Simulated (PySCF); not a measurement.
BaF, charge -1, singlet, at a GFN2-xTB geometry of the parent state (such geometries of metal compounds can be far from the true shape) (a state made from the parent by changing its charge) (core potentials on Ba) (in this run its highest filled SCF level lies above zero, so its values depend strongly on the basis, on diffuse functions most of all); PySCF with CAMB3LYP/def2-SV(P).

The PySCF input:
```python
from pyscf import gto, scf, dft

mol = gto.M(
    atom='''
Ba   -0.000000   -0.000000   -0.274013
F     0.000000    0.000000    1.704968
''',
    basis='def2-sv(p)',
    ecp={'Ba': 'def2-sv(p)'},
    charge=-1,
    spin=0,
    verbose=4,
)

mf = dft.RKS(mol)
mf.xc = 'camb3lyp'
mf.kernel()
```

The log (banner, timings and long lists left out):

```
PySCF version 2.14.0

[INPUT] verbose = 4
[INPUT] num. atoms = 2
[INPUT] num. electrons = 20
[INPUT] charge = -1
[INPUT] spin (= nelec alpha-beta = 2S) = 0
[INPUT] symmetry False subgroup None
[INPUT] Mole.unit = angstrom
[INPUT] Symbol           X                Y                Z      unit          X                Y                Z       unit  Magmom
[INPUT]  1 Ba     0.000000000000   0.000000000000  -0.274013000000 AA    0.000000000000   0.000000000000  -0.517809524570 Bohr   0.0
[INPUT]  2 F      0.000000000000   0.000000000000   1.704968000000 AA    0.000000000000   0.000000000000   3.221922571147 Bohr   0.0

nuclear repulsion = 24.0658950150608
number of shells = 16
number of NR pGTOs = 101
number of NR cGTOs = 44
basis = def2-sv(p)
ecp = {'Ba': 'def2-sv(p)'}

******** <class 'pyscf.dft.rks.RKS'> ********
method = RKS
initial guess = minao
damping factor = 0
level_shift factor = 0
DIIS = <class 'pyscf.scf.diis.CDIIS'>
diis_start_cycle = 1
diis_space = 8
diis_damp = 0
SCF conv_tol = 1e-09
SCF conv_tol_grad = None
SCF max_cycles = 50
direct_scf = True
direct_scf_tol = 1e-13
XC library pyscf.dft.libxc version 7.1.2
    S. Lehtola, C. Steigemann, M. J. T. Oliveira, and M. A. L. Marques,  SoftwareX 7, 1–5 (2018)
XC functionals = camb3lyp
    T. Yanai, D. P. Tew, and N. C. Handy,  Chem. Phys. Lett. 393, 51 (2004)
radial grids:
    Treutler-Ahlrichs [JCP 102, 346 (1995); DOI:10.1063/1.469408] (M4) radial grids

becke partition: Becke, JCP 88, 2547 (1988); DOI:10.1063/1.454033
pruning grids: <function nwchem_prune>
grids dens level: 3
symmetrized grids: False
atomic radii adjust function: <function treutler_atomic_radii_adjust>
small_rho_cutoff = 0
Set gradient conv threshold to 3.16228e-05
Initial guess from minao.
tot grids = 38192
init E= -115.082983232954
  HOMO = -0.274739586428954  LUMO = -0.175475304511198  gap/eV = 2.70112
cycle= 1 E= -125.063533757923  delta_E= -9.98  |g|= 0.825  |ddm|= 3.05
  HOMO = 0.0347151730043638  LUMO = 0.154643188358705  gap/eV = 3.26341
cycle= 2 E= -124.813629913279  delta_E= 0.25  |g|= 1.54  |ddm|=  3.7
  HOMO = 0.0274482820262669  LUMO = 0.152818718806496  gap/eV = 3.41150
cycle= 3 E= -125.232160742469  delta_E= -0.419  |g|= 0.0784  |ddm|= 1.01
  HOMO = 0.00586976192016664  LUMO = 0.134993231056302  gap/eV = 3.51363
cycle= 4 E= -125.234370405978  delta_E= -0.00221  |g|= 0.0166  |ddm|= 0.269
  HOMO = 0.00234434671342143  LUMO = 0.131243211927112  gap/eV = 3.50752
cycle= 5 E= -125.234582377451  delta_E= -0.000212  |g|= 0.00455  |ddm|= 0.159
  HOMO = 0.00144631820021246  LUMO = 0.129961138858163  gap/eV = 3.49707
cycle= 6 E= -125.234604030759  delta_E= -2.17e-05  |g|= 0.00124  |ddm|= 0.0554
  HOMO = 0.00117790139637819  LUMO = 0.129576613494858  gap/eV = 3.49391
cycle= 7 E= -125.234604988937  delta_E= -9.58e-07  |g|= 0.000214  |ddm|= 0.00997
  HOMO = 0.00120034828202975  LUMO = 0.129583718591613  gap/eV = 3.49349
cycle= 8 E= -125.234605009074  delta_E= -2.01e-08  |g|= 3.47e-05  |ddm|= 0.000601
  HOMO = 0.00121077505498235  LUMO = 0.129593707560473  gap/eV = 3.49348
cycle= 9 E= -125.234605010355  delta_E= -1.28e-09  |g|= 6.39e-06  |ddm|= 0.000194
  HOMO = 0.00121031104792735  LUMO = 0.129593200578194  gap/eV = 3.49348
cycle= 10 E= -125.234605010451  delta_E= -9.59e-11  |g|= 1.6e-06  |ddm|= 5.04e-05
  HOMO = 0.00121029397388028  LUMO = 0.129593107653575  gap/eV = 3.49347
Extra cycle  E= -125.234605010454  delta_E= -2.93e-12  |g|= 1.36e-06  |ddm|= 7.02e-06
converged SCF energy = -125.234605010454
```
